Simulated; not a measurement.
Reactions of CH₄BFSe, SMILES `CB(F)[SeH]`.

Isolated molecules relaxed with PBE0-D4/def2-TZVP; ΔE leaves out vibrations. CCSD(T)/CBS is the MP2 limit (def2-TZVPP, def2-QZVPP) plus CCSD(T) − MP2 in def2-TZVPP, frozen cores. This one scheme is used for every species. DFT in def2-TZVPP. B3LYP here is the variant with VWN-RPA as its local correlation; programs differ in this. Elements past krypton have def2 core potentials. For Sb, Se, Sn outer-core shells are correlated without core-valence functions, which leaves a few kJ/mol of doubt a bond. Scalar relativity is left out up to krypton. One conformer a species, not always the lowest.

| reaction | CCSD(T)/CBS(def2) (eV) |
| --- | --- |
| `CB(F)[SeH]` + `[SiH3][CH2][SnH2][Cl]` → `FB(Cl)[SeH]` + `[CH3][SnH2][CH2][SiH3]` | 0.44 |
| `CB(F)[SeH]` + `CC(=S)CCl` → `CB(F)CCl` + `CC(=S)[SeH]` | ? |
| `CB(F)[SeH]` + `[SiH3][SiH]1[CH2][AlH]1` → `[SeH][SiH]1[CH2][AlH]1` + `CB(F)[SiH3]` | 0.44 |
| `CB(F)[SeH]` + `NC(F)[SiH3]` → `FB[SeH]` + `C[SiH2]C(N)F` | 0.09 |
| `CB(F)[SeH]` + `[SiH3]BCl` → `[SiH3]B(Cl)[SeH]` + `CBF` | -0.19 |
| `CB(F)[SeH]` + stibine → `[CH3][SbH2]` + `FB[SeH]` | 0.34 |
| `CB(F)[SeH]` + `BC=C` → `C=CB[SeH]` + `CBF` | ? |
| `CB(F)[SeH]` + HCl → `FB(Cl)[SeH]` + CH₄ | ? |
| `CB(F)[SeH]` + `NC[SiH2]S` → `S[SiH2]C[SeH]` + `CB(N)F` | -1.05 |
| `CB(F)[SeH]` + `CBO` → `CBF` + `CB(O)[SeH]` | 0.06 |

Question: Fill in the missing values. (Estimate.)

Answer: The calculation gave: `CB(F)[SeH]` + `CC(=S)CCl` → `CB(F)CCl` + `CC(=S)[SeH]`: +0.61 eV; `CB(F)[SeH]` + `BC=C` → `C=CB[SeH]` + `CBF`: -0.24 eV; `CB(F)[SeH]` + HCl → `FB(Cl)[SeH]` + CH₄: -0.78 eV.

Largest T1 diagnostic: 0.014, for `CC(=S)CCl`.

Wall-clock times of runs on species here (2 to 14 atoms): PBE0-D4/def2-TZVPP single point (27 runs), 0.2 to 5.5 s each on 2 to 4 threads, plus one NVIDIA H100 GPU for one of the runs; PBE0-D4/def2-TZVP vibrational analysis (18 runs), 1.5 s to 3.8 min each on 2 to 4 threads. They ran on various AMD EPYC, Arm Neoverse and Intel Xeon processors (where recorded). Some hosts and some GPUs were shared, and the program was a development build.
